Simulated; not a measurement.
Reaction (formal exchange of groups at a C–C bond): `CC(F)([SiH3])Cl` + `C1C[C@@H]2C[C@@H]2C1` → `C[C@@]12CCC[C@@H]1C2` + `FC([SiH3])Cl`

Computed with an electronic-structure code on PBE0-D4/def2-TZVP structures; ΔE is electronic, products minus reactants. CCSD(T)/CBS is the MP2 limit (def2-TZVPP, def2-QZVPP) plus CCSD(T) − MP2 in def2-TZVPP, frozen cores. DFT in def2-TZVPP.

`CC(F)([SiH3])Cl`:

Cartesian coordinates in Å:
```
C 0.043 -1.129 -0.892
C -0.619 -0.020 -0.120
F -1.627 -0.560 0.648
Si 0.528 1.015 1.011
Cl -1.384 1.136 -1.266
H -0.694 -1.640 -1.514
H 0.832 -0.731 -1.531
H 0.478 -1.846 -0.193
H 1.150 0.100 2.003
H 1.578 1.629 0.163
H -0.285 2.048 1.691
```

`C1C[C@@H]2C[C@@H]2C1`:

Z-matrix (Å, degrees):
```
C
C 1 1.534
C 1 1.534 2 105.1
H 1 1.093 2 110.1 3 -118.5
H 1 1.091 2 112.6 3 122.8
C 2 1.512 1 104.7 3 30.1
H 2 1.094 1 112.3 3 153.5
H 2 1.095 1 110.3 3 -87.0
C 3 1.512 1 104.7 2 -30.1
H 3 1.094 1 112.3 2 -153.5
H 3 1.095 1 110.3 2 87.0
C 6 1.499 2 117.4 1 46.0
H 6 1.084 2 118.8 1 -161.1
H 9 1.084 3 118.8 1 161.1
H 12 1.084 6 119.2 2 13.1
H 12 1.083 6 117.0 2 157.1
```

`C[C@@]12CCC[C@@H]1C2`:

Z-matrix (Å, degrees):
```
C
C 1 1.499
H 1 1.093 2 111.3
H 1 1.095 2 111.3 3 -119.9
H 1 1.095 2 111.0 3 120.2
C 2 1.505 1 122.7 3 -37.7
C 2 1.515 1 118.2 3 -175.2
C 2 1.501 1 119.7 3 33.8
C 6 1.510 2 108.7 1 -140.7
H 6 1.084 2 120.3 1 1.3
C 7 1.531 2 105.4 1 161.6
H 7 1.096 2 108.4 1 43.4
H 7 1.095 2 113.0 1 -75.1
H 8 1.085 2 119.8 1 138.5
H 8 1.084 2 116.5 1 -5.7
H 9 1.094 6 113.5 2 -141.9
H 9 1.095 6 109.1 2 98.7
H 11 1.093 7 110.1 2 88.5
H 11 1.092 7 112.6 2 -152.7
```

`FC([SiH3])Cl`:

Z-matrix (Å, degrees):
```
C
Si 1 1.908
Cl 1 1.781 2 108.9
F 1 1.369 2 110.8 3 120.1
H 1 1.092 2 114.1 3 -117.9
H 2 1.482 1 107.7 3 61.8
H 2 1.481 1 108.1 3 -58.6
H 2 1.485 1 108.5 3 -178.9
```

```tsv
level	ΔE (kJ/mol)
B97M-V	11.8
PBE0-D4	9.7
r2SCAN0-D4	11.8
BHLYP-D4	9.9
PBE-QIDH	10.0
HF/def2-SVP	9.4
CCSD/def2-SVP	9.6
HF/def2-TZVPP	8.8
```

Q: What does CCSD(T)/CBS give? (Estimate.)

A: the program gave: +10.6 kJ/mol. The listed levels differ from it by 1.2, -0.9, 1.2, -0.7, -0.6, -1.2, -1.0, -1.8 kJ/mol.

Largest T1 diagnostic among the species: 0.011.

Leaving LDA and LC-ωPBE aside and taking each functional with its dispersion term where it has one, the values, not all of them listed here, spread over 4.3 kJ/mol, from revPBE-D4 to r2SCAN-D4.

CCSD(T)/CBS has its own doubt, a few kJ/mol and more with outer-core shells, so smaller differences from it don't rank the levels.

Wall-clock times of runs on species here (8 to 19 atoms): revPBE-D4/def2-TZVPP single point (4 runs), 2 to 7 s each on 2 to 4 threads, plus one NVIDIA H100 GPU for 2 of the runs; LC-wPBE/def2-TZVPP single point (4 runs), 2.6 to 9.5 s each on 2 to 4 threads, plus one NVIDIA H100 GPU for 2 of the runs; B97M-V/def2-TZVPP single point (4 runs), 7.5 to 12 s each on 2 to 4 threads, plus one NVIDIA H100 GPU for 2 of the runs; PBE0-D4/def2-TZVP vibrational analysis (3 runs), 90 s to 2.9 min each on 2 to 4 threads, plus one NVIDIA H100 GPU for one of the runs. They ran on various AMD EPYC and Arm Neoverse processors. The hosts and some GPUs were shared, and the program was a development build.
